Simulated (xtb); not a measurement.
F$_{2}$In, doublet, from a rough starting geometry (GFN-xTB shapes and energies of metal compounds can be far from the true ones) (the spin is typed, not shown lowest).

The xtb input:
```
$ xtb mol.xyz --gfn 2 --uhf 1 --opt vtight --json

# file mol.xyz
3

In     0.48047428     0.19647058     0.14419736
F     -0.43377648     1.39996947    -1.39066273
F     -0.05223893    -1.53650132     1.19918893
```

**Question.** What does this run give for the dipole moment, total energy at the end of the optimisation?

**Answer.** 
dipole moment: 2.82 D
total energy at the end of the optimisation: -10.760501 Ha
